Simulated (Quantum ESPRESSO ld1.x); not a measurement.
All-electron atom: Am LXIX in [Ne] 3s2 3p5 3d9 4f1 (not the ground configuration). All-electron calculation, scalar-relativistic Kohn-Sham, LDA (Slater exchange, VWN5 correlation), spin-polarised, spherical densities, point nucleus; open shells are filled with parallel spins first. Program: ld1.x of Quantum ESPRESSO 7.5.

Normalised radial functions P(r) = r R(r), r in bohr:

| r | 4f down |
|---|---|
| 0.0008402 | 0.0000 |
| 0.00106 | 0.0000 |
| 0.001336 | 0.0000 |
| 0.001685 | 0.0000 |
| 0.002125 | 0.0000 |
| 0.00268 | 0.0000 |
| 0.00338 | 0.0000 |
| 0.004263 | 0.0000 |
| 0.005376 | 0.0001 |
| 0.006779 | 0.0002 |
| 0.00855 | 0.0004 |
| 0.01078 | 0.0010 |
| 0.0136 | 0.0024 |
| 0.01715 | 0.0053 |
| 0.02163 | 0.0119 |
| 0.02727 | 0.0259 |
| 0.03439 | 0.0549 |
| 0.04337 | 0.1122 |
| 0.0547 | 0.2196 |
| 0.06898 | 0.4070 |
| 0.087 | 0.7051 |
| 0.1097 | 1.1247 |
| 0.1384 | 1.6202 |
| 0.1745 | 2.0562 |
| 0.2201 | 2.2246 |
| 0.2775 | 1.9653 |
| 0.35 | 1.3426 |
| 0.4414 | 0.6622 |
| 0.5566 | 0.2162 |
| 0.702 | 0.0419 |

4f down (empty): eigenvalue -4144.2 eV, 0 radial nodes, <r> = 0.245 bohr, 90 % of the charge inside 0.358 bohr.

Run time: the calculation behind this took 1.7 s on one thread (processor not recorded).
